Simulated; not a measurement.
Match the barriers

Saddle point of C$_{4}$H$_{12}$S$_{2}$Zn$_{2}$, closed shell (C₄H₁₀Zn ([CH3][CH2][Zn][CH2][CH3]) + ZnH₂S₂ ([SH][Zn][SH]) → C₂H₆S₂Zn₂ ([CH3][CH2][Zn][S][Zn][SH]) + C₂H₆ (CC); bonds formed: Zn1–S7, C2–H6; bonds broken: Zn1–C2, H6–S7), PBE0-D4/def2-TZVP structure:

Zn1  (-0.330, 0.658, 0.650)
C2  (-0.448, 1.922, -1.050)
C3  (-0.641, 1.081, -2.304)
C4  (-1.204, -0.446, 2.010)
C5  (-0.230, -1.258, 2.856)
H6  (0.903, 1.450, -0.433)
S7  (2.183, 0.788, 0.266)
Zn8  (2.355, -0.843, -1.120)
S9  (2.544, -2.458, -2.551)
H10  (0.178, 2.797, -1.258)
H11  (-1.400, 2.352, -0.711)
H12  (0.292, 0.593, -2.610)
H13  (-1.378, 0.286, -2.157)
H14  (-0.976, 1.675, -3.160)
H15  (-1.805, 0.215, 2.642)
H16  (-1.918, -1.103, 1.503)
H17  (0.476, -0.617, 3.388)
H18  (-0.751, -1.863, 3.606)
H19  (0.368, -1.942, 2.248)
H20  (1.783, -3.287, -1.815)
(Å)

Basis: def2-TZVPP, with def2-QZVPP for the basis limit; cores frozen in the correlated methods. The 3s and 3p shells of Cu and Zn are frozen; filled d shells are correlated. Extrapolation: Hartree–Fock as exp(−7.88 √X), correlation as X^−2.97. Four methods, as single points on the PBE0-D4 structures, gave these electronic barriers from the start structure: 63.4, 75.8, 85.0, 114.1 kJ/mol.

**Question.** The methods were, in alphabetical order, BLYP-D4, CCSD(T), HF, r2SCAN-D4. Which gave which? (Judge from chemistry; the calculation decides.)

**Answer.** Computed: r2SCAN-D4 63.4; BLYP-D4 75.8; CCSD(T) 85.0; HF 114.1 kJ/mol. For comparison, CCSD(T) at an estimated basis limit (MP2 extrapolated from triple and quadruple zeta, plus CCSD(T) − MP2 in triple zeta) gives 79.7 kJ/mol.

The T1 diagnostic stays at or below 0.014.

Exchanges of this kind with a chalcogen hydride build sulfide and selenide films. Here a small cluster stands in for the surface site.

Labels in which every atom is bracketed show which atoms are joined, not bond orders.

For scale, one of the runs: CCSD(T)/def2-TZVPP, 504 basis functions, launched by `dft run in.yaml --threads 4 --pin off --events-out ev --progress --plain --max-ram 66560MiB --backend cuda --devices 0, --max-vram 37GiB`. Time: 2.1 min of wall clock on 4 CPU threads of an AMD EPYC 7R13 and a share of one NVIDIA H100; the host was shared. Peak host memory: 2.5 GiB.
